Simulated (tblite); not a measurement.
Parent: `[CH3:1]/[CH:2]=[C:3](/[Cl:4])[SiH2:5][SiH3:6]` with C2–C3–Si5–Si6 89°, C3H9ClSi2.

The geometries are computed with GFN2-xTB (gas phase). One conformer each, not checked by frequencies here.

```csv
coordinate of the parent,value
C1–C2,1.490 Å
C2=C3,1.325 Å
C3–Cl4,1.748 Å
C3–Si5,1.896 Å
Si5–Si6,2.313 Å
C1–C2–C3,124.8°
C2–C3–Cl4,117.8°
C2–C3–Si5,130.6°
Cl4–C3–Si5,111.5°
C3–Si5–Si6,109.1°
```

**Question.** How does the shared frame change in `[CH3:1][CH2:2][O:3][CH2:4]/[CH:5]=[C:6](/[Cl:7])[SiH2:8][SiH3:9]` with C1–C2–O3–C4 178°, C2–O3–C4–C5 170°, O3–C4–C5–C6 -24°, C5–C6–Si8–Si9 84°, C5H13ClOSi2? Atoms pair as C1 = C4, C2 = C5, C3 = C6, Cl4 = Cl7, Si5 = Si8, Si6 = Si9 (parent first).

**Answer.** 
```csv
parent,relative,value in the relative,change
C1–C2,C4–C5,1.495 Å,+0.005
C2=C3,C5=C6,1.323 Å,-0.002
C3–Cl4,C6–Cl7,1.733 Å,-0.015
C3–Si5,C6–Si8,1.897 Å,+0.001
Si5–Si6,Si8–Si9,2.306 Å,-0.007
C1–C2–C3,C4–C5–C6,122.1°,-2.7
C2–C3–Cl4,C5–C6–Cl7,118.1°,+0.3
C2–C3–Si5,C5–C6–Si8,126.8°,-3.8
Cl4–C3–Si5,Cl7–C6–Si8,115.1°,+3.6
C3–Si5–Si6,C6–Si8–Si9,110.0°,+0.9
```

Of the parent's bonds, C3–Cl4 changes most (-0.015 Å). Bonds of the relative outside the shared frame: C1–C2 1.518, C2–O3 1.412, O3–C4 1.406 Å. Point group C1 → C1.

Run times: of two timed runs behind this (GFN2-xTB geometry optimisation; inputs of 15 to 22 atoms), the shorter took 0.19 s of wall time and the longer 1.9 s, on one thread of Arm Neoverse V1 or Arm Neoverse V2. The hosts were shared with other jobs.
